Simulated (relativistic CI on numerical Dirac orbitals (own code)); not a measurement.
**Rf XLIX: sensitivity of the levels to the model**

Base calculation: Dirac-Coulomb-Breit CI, KLI orbitals optimised for each configuration, model QED (radiative potential, 1s self-energy scaled to tabulated hydrogen-like ionisation energies), unscaled Slater integrals.

Configurations in the expansion (outside the closed core [Ar] 3d10): 4s²4p⁶4d¹⁰4f¹⁰, 4s²4p⁶4d⁹4f¹¹, 4s²4p⁶4d¹⁰4f⁹5s, 4s²4p⁶4d⁸4f¹², 4s²4p⁵4d¹⁰4f¹¹, 4s²4p⁶4d¹⁰4f⁸5s², 4s²4p⁶4d¹⁰4f⁹5p, 4s²4p⁶4d¹⁰4f⁸5s5p, 4s²4p⁶4d⁹4f¹⁰5s, 4s²4p⁴4d¹⁰4f¹², 4s4p⁶4d¹⁰4f¹¹, 4s²4p⁵4d⁹4f¹², 4p⁶4d¹⁰4f¹², 4s4p⁶4d⁹4f¹², 4p⁶4d¹⁰4f¹¹5s, 4p⁶4d¹⁰4f¹¹5p, 4p⁶4d¹⁰4f¹⁰5s². Levels of other configurations are missing.

Variants: (1) only the first configuration. Shifts of the energy above 4s²4p⁶4d¹⁰4f¹⁰ ⁵I8, in cm⁻¹, for the lowest level and the first level of each name with at least 55 % of one term (blank where a level changes its place among those of its configuration and J or its character, or is not in the variant):

```
              Level    Base   Δ(1)
 4s²4p⁶4d¹⁰4f¹⁰ ⁵I8       0      0
 4s²4p⁶4d¹⁰4f¹⁰ ⁵I7  193176   -162
 4s²4p⁶4d¹⁰4f¹⁰ ³L9  264649  -1453
4s²4p⁶4d¹⁰4f¹⁰ ³M10  294082  -2442
 4s²4p⁶4d¹⁰4f¹⁰ ³F2  369716  +7921
 4s²4p⁶4d¹⁰4f¹⁰ ⁵I6  412354  +1188
 4s²4p⁶4d¹⁰4f¹⁰ ⁵F2  457881  +4281
 4s²4p⁶4d¹⁰4f¹⁰ ³M9  485790  -2084
 4s²4p⁶4d¹⁰4f¹⁰ ⁵G4  486491  +4437
```

At this charge energies of transitions that change n are usually good to better than 1 %, and those within a shell (Δn = 0) to a few per cent.

Ionisation energy from the two ground configurations alone: base 2586.63 eV.

LS names give the leading component of a level, which can be under half, so a name can repeat, a term be missing and a line seem to break the LS rules.

Of two timed runs behind this, the shorter took 0.21 s of wall time and the longer 22 s, on one thread (processor not recorded).
